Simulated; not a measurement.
`CC(=S)[SiH2]O` + `BCS` → `O[SiH2]S` + `BCC(C)=S`  (redistribution)

Isolated molecules relaxed with PBE0-D4/def2-TZVP; ΔE leaves out vibrations. CBS: MP2 limit from def2 TZ/QZ plus the TZ coupled-cluster correction, frozen cores. Functionals use def2-TZVPP. B3LYP here is the variant with VWN-RPA as its local correlation; programs differ in this. One conformer a species, not always the lowest.

```
             level  ΔE (kcal/mol)  difference from CCSD(T)/CBS
            PBE-D4          -23.1                          1.0
         r2SCAN-D4          -24.8                         -0.7
           PBE0-D4          -24.3                         -0.2
          B3LYP-D4          -23.3                          0.8
           ωB97X-V          -24.2                         -0.1
           ωB97M-V          -24.0                          0.1
            B2PLYP          -24.1                          0.0
               PBE          -23.2                          0.9
            r2SCAN          -24.8                         -0.7
              PBE0          -24.4                         -0.3
             B3LYP          -23.6                          0.5
     HF/def2-TZVPP          -26.1                         -2.0
    MP2/def2-TZVPP          -25.2                         -1.1
SCS-MP2/def2-TZVPP          -24.5                         -0.4
   CCSD/def2-TZVPP          -24.4                         -0.3
CCSD(T)/def2-TZVPP          -24.0                          0.1
     HF/def2-QZVPP          -26.1                         -2.0
    MP2/def2-QZVPP          -25.2                         -1.1
SCS-MP2/def2-QZVPP          -24.5                         -0.4
      HF/CBS(def2)          -26.1                         -2.0
     MP2/CBS(def2)          -25.3                         -1.2
    CCSD/CBS(def2)          -24.4                         -0.3
       CCSD(T)/CBS          -24.1                            0
```

Largest T1 diagnostic among the species: 0.015.

From PBE to PBE0 (25 % exact exchange), in def2-TZVPP and without D4, ΔE moves by −1.1 kcal/mol. In def2-TZVPP, CCSD(T) changes the Hartree–Fock value by +2.1 kcal/mol (the triples alone add +0.3 kcal/mol) and MP2 changes it by +0.9 kcal/mol.

CCSD(T)/CBS has its own doubt, a few kJ/mol and more with outer-core shells, so smaller differences from it don't rank the levels.

Wall-clock times of runs on species here (7 to 12 atoms): PBE-D4/def2-TZVPP single point (4 runs), 1.9 to 3.9 s each; r2SCAN-D4/def2-TZVPP single point (4 runs), 3 to 7.5 s each; B97M-V/def2-TZVPP single point (3 runs), 6 to 12 s each; wB97M-V/def2-TZVPP single point (4 runs), 8 to 17 s each; PBE0-D4/def2-TZVP relaxation (4 runs), 21 to 80 s each; PBE0-D4/def2-TZVP vibrational analysis (3 runs), 62 s to 2 min each. They ran on 2 to 4 threads of various AMD EPYC, Arm Neoverse and Intel Xeon processors. The hosts were shared with other jobs. The program was a development build.
